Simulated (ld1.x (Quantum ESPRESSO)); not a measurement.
**Scattering properties, PAW potential for H (Z = 1)**

| Item | Value |
| --- | --- |
| Element | H (Z = 1) |
| Generator | ld1.x (Quantum ESPRESSO) 7.5 |
| Type | PAW |
| Functional | PBE |
| Relativity | non-relativistic |
| Frozen core | none |
| Valence charge | 1 |
| Reference configuration | 1s1 |
| Partial waves | 1s (bound): rcut 0.65, rcutus 0.75 bohr; 1s channel at 0.3 Ry: rcut 0.65, rcutus 0.75 bohr |
| Local potential | all-electron potential smoothed inside 0.70 bohr (lloc = -2) |
| Core correction | none |
| Augmentation charge | BESSEL, radius 0.65 bohr |

The phase is arctan(r·u′/u) with u = r·R(r), unwrapped; energies in Ry, scanned from -2 to 5 Ry. A pole is an energy at which the radial function vanishes at the test radius. The pseudo phase is shifted by a multiple of π to meet the all-electron one at the reference energy, and phase errors are pseudo minus all-electron; the curves can meet again beyond the range given. Levels narrower than the energy grid can be missing from the lists of poles.

| channel | radius (bohr) | reference energy (Ry) | poles, all-electron | poles, pseudo | unbroken range about the reference energy with phases within 0.05 rad | phase error 1 Ry above the reference energy (rad) |
| --- | --- | --- | --- | --- | --- | --- |
| s | 0.84 | -0.48 | none | none | the whole range | +0.000 |

Phases in the s channel:

```
E (Ry)  all-electron  pseudo
 -2.00         0.603   0.603
 -1.52         0.494   0.494
 -1.04         0.361   0.361
 -0.56         0.202   0.202
 -0.08         0.017   0.017
  0.40        -0.186  -0.186
  0.88        -0.392  -0.392
  1.36        -0.585  -0.585
  1.84        -0.755  -0.755
  2.32        -0.899  -0.899
  2.80        -1.017  -1.017
  3.28        -1.114  -1.114
  3.76        -1.194  -1.194
  4.24        -1.261  -1.261
  4.72        -1.317  -1.317
```

Timing: the calculation behind this needed 0.26 s of wall time on one thread (processor not recorded).
